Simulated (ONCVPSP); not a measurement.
**Pseudopotential generation for lithium (Li): ONCV, PBE, scalar-relativistic.**

The input file (ONCVPSP 4.0.1):

```
# ATOM AND REFERENCE CONFIGURATION
# atsym  z   nc   nv     iexc    psfile
  Li 3.00    1    1        4      upf
#
#   n    l    f
    1    0    2.00
    2    0    0.50
#
# PSEUDOPOTENTIAL AND OPTIMIZATION
# lmax
    1
#
#   l,   rc,      ep,       ncon, nbas, qcut
    0    2.85    0.00    4    8    2.10
    1    2.45    0.10    4    7    3.20
#
# LOCAL POTENTIAL
# lloc, lpopt,  rc(5),   dvloc0
    4    4    1.60    1.00
#
# VANDERBILT-KLEINMAN-BYLANDER PROJECTORs
# l, nproj, debl
    0    2    0.80
    1    1    2.00
#
# MODEL CORE CHARGE
# icmod, fcfact, rcfact
    0    0.00    0.00
#
# LOG DERIVATIVE ANALYSIS
# epsh1, epsh2, depsh
   -2.00    5.00    0.02
#
# OUTPUT GRID
# rlmax, drl
    6.00    0.01
#
# TEST CONFIGURATIONS
# ncnf
    2
# nvcnf
#   n    l    f
    1
    2    0    1.00
#
    2
    2    0    0.00
    2    1    1.00
#
```

Command:

```bash
oncvpsp.x < Li.dat > Li.out
```

Resulting log (shortened: citation, most of the input echo, consistency checks and plot data are left out):

```
ONCVPSP  (Optimized Norm-Conservinng Vanderbilt PSeudopotential)
scalar-relativistic version 4.0.1

#   n    l    f        energy (Ha)
    1    0    2.00    -2.0491001E+00
    2    0    0.50    -1.9634943E-01

Reference configufation results
  iterations    26
  all-electron total energy (Ha)   -7.37691231D+00

Begin loop to  construct optimized pseudo wave functions
and semi-local pseudopoentials for all angular momenta

   Wellstate for l =  0  n =  4
     eigenvalue =   0.6037
     asymptotic potential =   1.1037
     half-point radius =  7.3311

Calculating optimized projector #   1

 for l=   0

    Fraction of norm inside rc  0.358295
    Optimizing pswf for qcut=   2.10 a_B^-1,  ecut=   2.20 Ha
    Residual kinetic energy error=  4.91D-04 Ha

    Energy error per electron        Cutoff
         Ha          eV             Ha
         0.01000     0.27211        0.37
         0.00100     0.02721        1.83
         0.00010     0.00272        6.21
         0.00001     0.00027       19.69

Calculating optimized projector #   2

 for l=   0

    Fraction of norm inside rc  0.162168
    Optimizing pswf for qcut=   2.10 a_B^-1,  ecut=   2.20 Ha
    Residual kinetic energy error=  7.29D-03 Ha

    Energy error per electron        Cutoff
         Ha          eV             Ha
         0.01000     0.27211        2.05
         0.00100     0.02721        3.52
         0.00010     0.00272       12.79
         0.00001     0.00027       24.85

WARNING wellstate: moderately localized bound state found for n= 2 l=  1
WARNING scattering state with energy  0.05000000
WARNING will be used for the first projector

   Wellstate for l =  1  n =  3
     eigenvalue =   0.0500
     asymptotic potential =   0.5500
     half-point radius = 13.4572

Calculating optimized projector #   1

 for l=   1

    Fraction of norm inside rc  0.155155
    Optimizing pswf for qcut=   3.20 a_B^-1,  ecut=   5.12 Ha
    Residual kinetic energy error=  3.17D-04 Ha

    Energy error per electron        Cutoff
         Ha          eV             Ha
         0.01000     0.27211        1.88
         0.00100     0.02721        4.03
         0.00010     0.00272        9.70
         0.00001     0.00027       22.17

Construct Vanderbilt / Kleinmman-Bylander projectors

B matrix Hermiticity error, ll=   0
   1   2   -9.3236E-06

  Orthonormal projector coefficients  1.2501E+00  3.6041E-01

Pseudoatom total energy   -0.116361

Diagnostic tests using Vanderbilt-Kleinman-Bylander pseudopotentials
  1 or more projectors used as specified by nproj input data

   l    rcore       rmatch      e in        delta e   norm test  slope test

   0   2.8567531   2.9434903  -0.1963494  -0.0000002   1.0000049   1.0000524
   0   2.8567531   2.9434903   0.6036506   0.0000003   1.0000431   1.0000431

   1   2.4599325   2.5346213   0.0500000   0.0000004   1.0000005   1.0000005

 Testing for bound ghosts
   n   l    E NL Schr. Eq   E Basis Diag.   E Cutoff

   1   0       -0.196350       -0.193523     31.93

   2   1       -0.122827       -0.106014     25.39

 Testing for highly-localized positive-energy ghosts
       l    <radius>/rc     E Basis Diag.   E Cutoff

Test configuration 0

   n   l     f        eae           eps        diff
   1   0  2.0000   -2.04910014
   2   0  0.5000   -0.19634943   -0.19634960   -1.76D-07

    Total energies and differences
      AE_ref= -7.37691231D+00  AE_tst= -7.37691231D+00  dif=  0.00D+00
      PS_ref= -1.16361225D-01  PS_tst= -1.16361225D-01  dif= -2.22D-16
      PSP excitation error=  2.22D-16

Test configuration 1

   n   l     f        eae           eps        diff
   1   0  2.0000   -1.90562444
   2   0  1.0000   -0.10562447   -0.10602959   -4.05D-04

    Total energies and differences
      AE_ref= -7.37691231D+00  AE_tst= -7.45219754D+00  dif= -7.53D-02
      PS_ref= -1.16361225D-01  PS_tst= -1.91846773D-01  dif= -7.55D-02
      PSP excitation error=  2.00D-04

Test configuration 2

psatom: WARNING lschvkbb convergence error n,l,iter=   2   1   2
ea(ii),et,emin,emax -1.745293E-01 -1.570764E-01 -1.570764E-01 -1.570764E-01
run_config: WARNING for fully non-local PS atom, stg. 2
 WARNING no output for configuration 3
```

The run took about 2.3 s on one core of a shared server CPU.
